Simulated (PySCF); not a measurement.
Isomers of C6H13O2P.

All values: PBE0/pcSseg-1 (PySCF) at GFN2-xTB geometries, gas phase, one conformer each.

Task: Rank by dipole moment, lowest first.
A. `[CH3:1][CH2:2][CH2:3][P@@:4](=[O:5])([OH:6])[CH:7]1[CH2:8][CH2:9]1` with C1–C2–C3–P4 176°, C2–C3–P4–O5 -50°, C3–P4–O6–H -136°, C3–P4–C7–C8 158°
B. `[CH2:1]=[CH:2][CH2:3][P@@H:4](=[O:5])[CH2:6][CH2:7][O:8][CH3:9]` with C1–C2–C3–P4 108°, C2–C3–P4–O5 179°, C3–P4–C6–C7 -174°, P4–C6–C7–O8 -43°, C6–C7–O8–C9 163°
C. `[CH2:1]=[C:2]([CH3:3])[P@:4](=[O:5])([OH:6])[CH2:7][CH2:8][CH3:9]` with C1–C2–P4–O5 162°, C2–P4–O6–H 110°, C2–P4–C7–C8 -65°, P4–C7–C8–C9 -174°
D. `[CH3:1][CH:2]([CH3:3])[P@:4](=[O:5])([OH:6])[CH:7]1[CH2:8][CH2:9]1` with C1–C2–P4–O5 -59°, C2–P4–O6–H 121°, C2–P4–C7–C8 89°
E. `[CH3:1][O:2][C:3](=[O:4])[P:5]([CH3:6])[CH:7]([CH3:8])[CH3:9]` with C1–O2–C3–O4 1°, O2–C3–P5–C6 -45°, C3–P5–C7–C8 63°
F. `[CH3:1][CH2:2][CH2:3][P@:4]([CH3:5])(=[O:6])[C:7]([CH3:8])=[O:9]` with C1–C2–C3–P4 174°, C2–C3–P4–C5 72°, C3–P4–C7–C8 124°

Result: F (1.39 D), E (2.06 D), A (2.36 D), C (2.55 D), D (2.78 D), B (3.11 D).

Task: Rank by HOMO–LUMO gap, highest first.
A. `[CH3:1][CH2:2][CH2:3][P@@:4](=[O:5])([OH:6])[CH:7]1[CH2:8][CH2:9]1` with C1–C2–C3–P4 176°, C2–C3–P4–O5 -50°, C3–P4–O6–H -136°, C3–P4–C7–C8 158°
B. `[CH3:1][CH:2]([CH3:3])[P@:4](=[O:5])([OH:6])[CH:7]1[CH2:8][CH2:9]1` with C1–C2–P4–O5 -59°, C2–P4–O6–H 121°, C2–P4–C7–C8 89°
C. `[CH3:1][CH2:2][CH2:3][P@:4]([CH3:5])(=[O:6])[C:7]([CH3:8])=[O:9]` with C1–C2–C3–P4 174°, C2–C3–P4–C5 72°, C3–P4–C7–C8 124°
D. `[CH3:1][O:2][C:3](=[O:4])[P:5]([CH3:6])[CH:7]([CH3:8])[CH3:9]` with C1–O2–C3–O4 1°, O2–C3–P5–C6 -45°, C3–P5–C7–C8 63°
E. `[CH3:1][O:2][C@@H:3]1[CH2:4][CH2:5][CH2:6][P@H:7](=[O:8])[CH2:9]1` with C1–O2–C3–C4 -165°, O2–C3–C4–C5 171°, C3–C4–C5–C6 67°, C4–C5–C6–P7 -58°, C5–C6–P7–O8 174°
F. `[CH2:1]=[CH:2][CH2:3][P@@:4](=[O:5])([OH:6])[CH:7]([CH3:8])[CH3:9]` with C1–C2–C3–P4 -107°, C2–C3–P4–O5 -50°, C3–P4–O6–H -115°, C3–P4–C7–C8 71°

Result: A (8.91 eV), B (8.54 eV), E (8.28 eV), F (7.39 eV), D (6.64 eV), C (5.61 eV).

Task: Rank by LUMO energy, lowest first.
A. `[CH2:1]=[CH:2][CH2:3][P@@:4](=[O:5])([OH:6])[CH:7]([CH3:8])[CH3:9]` with C1–C2–C3–P4 -107°, C2–C3–P4–O5 -50°, C3–P4–O6–H -115°, C3–P4–C7–C8 71°
B. `[CH2:1]=[CH:2][CH2:3][P@@H:4](=[O:5])[CH2:6][CH2:7][O:8][CH3:9]` with C1–C2–C3–P4 108°, C2–C3–P4–O5 179°, C3–P4–C6–C7 -174°, P4–C6–C7–O8 -43°, C6–C7–O8–C9 163°
C. `[CH2:1]=[C:2]([CH3:3])[P@:4](=[O:5])([OH:6])[CH2:7][CH2:8][CH3:9]` with C1–C2–P4–O5 162°, C2–P4–O6–H 110°, C2–P4–C7–C8 -65°, P4–C7–C8–C9 -174°
D. `[CH3:1][CH2:2][P:3]1(=[O:4])[CH2:5][CH2:6][O:7][CH2:8][CH2:9]1` with C1–C2–P3–O4 54°, C2–P3–C5–C6 -165°, P3–C5–C6–O7 63°, C5–C6–O7–C8 -70°, C6–O7–C8–C9 70°
E. `[CH3:1][CH2:2][CH2:3][P@:4]([CH3:5])(=[O:6])[C:7]([CH3:8])=[O:9]` with C1–C2–C3–P4 174°, C2–C3–P4–C5 72°, C3–P4–C7–C8 124°

Result: E (-1.30 eV), C (-0.56 eV), B (-0.04 eV), A (0.09 eV), D (1.03 eV).

All values together:

| SMILES | μ (D) | HOMO (eV) | LUMO (eV) | lowest IAO charge (e) | highest IAO charge (e) | lowest Hirshfeld charge (e) | highest Hirshfeld charge (e) |
| --- | --- | --- | --- | --- | --- | --- | --- |
| CCC[P@@](=O)(O)C1CC1 | 2.36 | -7.76 | 1.14 | -0.925 (O) | +1.697 (P) | -0.394 (O) | +0.482 (P) |
| C=CC[P@@](=O)(O)C(C)C | 2.54 | -7.31 | 0.09 | -0.926 (O) | +1.681 (P) | -0.405 (O) | +0.479 (P) |
| C=CC[P@@H](=O)CCOC | 3.11 | -7.08 | -0.04 | -0.937 (O) | +1.427 (P) | -0.410 (O) | +0.399 (P) |
| C=C[P@@](=O)(O)[C@H](C)CC | 2.32 | -7.75 | -0.68 | -0.917 (O) | +1.673 (P) | -0.386 (O) | +0.478 (P) |
| COC[P@](C)(=O)C1CC1 | 2.80 | -6.85 | 0.99 | -0.935 (O) | +1.501 (P) | -0.391 (O) | +0.433 (P) |
| CO[C@@H]1CCC[P@H](=O)C1 | 3.96 | -7.36 | 0.92 | -0.925 (O) | +1.424 (P) | -0.414 (O) | +0.409 (P) |
| CCP1(=O)CCOCC1 | 3.07 | -7.40 | 1.03 | -0.936 (O) | +1.509 (P) | -0.403 (O) | +0.431 (P) |
| C=C(C)[P@H](=O)CCCO | 3.37 | -7.56 | -0.12 | -0.941 (O) | +1.404 (P) | -0.394 (O) | +0.393 (P) |
| CCC[P@](C)(=O)C(C)=O | 1.39 | -6.92 | -1.30 | -0.933 (O) | +1.446 (P) | -0.402 (O) | +0.425 (P) |
| COC(=O)P(C)C(C)C | 2.06 | -6.76 | -0.12 | -0.606 (C) | +0.462 (P) | -0.250 (O) | +0.154 (C) |
| CC(C)[P@](=O)(O)C1CC1 | 2.78 | -7.50 | 1.04 | -0.925 (O) | +1.685 (P) | -0.412 (O) | +0.476 (P) |
| C=C(C)[P@](=O)(O)CCC | 2.55 | -7.71 | -0.56 | -0.923 (O) | +1.683 (P) | -0.401 (O) | +0.477 (P) |

Conformers: `[CH3:1][CH2:2][CH2:3][P@@:4](=[O:5])([OH:6])[CH:7]1[CH2:8][CH2:9]1` with C1–C2–C3–P4 176°, C2–C3–P4–O5 -50°, C3–P4–O6–H -136°, C3–P4–C7–C8 158°; `[CH2:1]=[CH:2][CH2:3][P@@:4](=[O:5])([OH:6])[CH:7]([CH3:8])[CH3:9]` with C1–C2–C3–P4 -107°, C2–C3–P4–O5 -50°, C3–P4–O6–H -115°, C3–P4–C7–C8 71°; `[CH2:1]=[CH:2][CH2:3][P@@H:4](=[O:5])[CH2:6][CH2:7][O:8][CH3:9]` with C1–C2–C3–P4 108°, C2–C3–P4–O5 179°, C3–P4–C6–C7 -174°, P4–C6–C7–O8 -43°, C6–C7–O8–C9 163°; `[CH2:1]=[CH:2][P@@:3](=[O:4])([OH:5])[C@H:6]([CH3:7])[CH2:8][CH3:9]` with C1–C2–P3–O4 9°, C2–P3–O5–H -113°, C2–P3–C6–C7 174°, P3–C6–C8–C9 61°; `[CH3:1][O:2][CH2:3][P@:4]([CH3:5])(=[O:6])[CH:7]1[CH2:8][CH2:9]1` with C1–O2–C3–P4 74°, O2–C3–P4–C5 52°, C3–P4–C7–C8 160°; `[CH3:1][O:2][C@@H:3]1[CH2:4][CH2:5][CH2:6][P@H:7](=[O:8])[CH2:9]1` with C1–O2–C3–C4 -165°, O2–C3–C4–C5 171°, C3–C4–C5–C6 67°, C4–C5–C6–P7 -58°, C5–C6–P7–O8 174°; `[CH3:1][CH2:2][P:3]1(=[O:4])[CH2:5][CH2:6][O:7][CH2:8][CH2:9]1` with C1–C2–P3–O4 54°, C2–P3–C5–C6 -165°, P3–C5–C6–O7 63°, C5–C6–O7–C8 -70°, C6–O7–C8–C9 70°; `[CH2:1]=[C:2]([CH3:3])[P@H:4](=[O:5])[CH2:6][CH2:7][CH2:8][OH:9]` with C1–C2–P4–O5 4°, C2–P4–C6–C7 161°, P4–C6–C7–C8 66°, C6–C7–C8–O9 -52°, C7–C8–O9–H -66°; `[CH3:1][CH2:2][CH2:3][P@:4]([CH3:5])(=[O:6])[C:7]([CH3:8])=[O:9]` with C1–C2–C3–P4 174°, C2–C3–P4–C5 72°, C3–P4–C7–C8 124°; `[CH3:1][O:2][C:3](=[O:4])[P:5]([CH3:6])[CH:7]([CH3:8])[CH3:9]` with C1–O2–C3–O4 1°, O2–C3–P5–C6 -45°, C3–P5–C7–C8 63°; `[CH3:1][CH:2]([CH3:3])[P@:4](=[O:5])([OH:6])[CH:7]1[CH2:8][CH2:9]1` with C1–C2–P4–O5 -59°, C2–P4–O6–H 121°, C2–P4–C7–C8 89°; `[CH2:1]=[C:2]([CH3:3])[P@:4](=[O:5])([OH:6])[CH2:7][CH2:8][CH3:9]` with C1–C2–P4–O5 162°, C2–P4–O6–H 110°, C2–P4–C7–C8 -65°, P4–C7–C8–C9 -174°.

Timing: 12 timed runs behind this (PBE0/pcSseg-1 NMR shielding; inputs of 22 atoms) took 45 s to 2.5 min of wall time each (median 54 s), on one thread of various Arm Neoverse and Intel Xeon processors (where recorded). Some hosts were shared with other jobs.
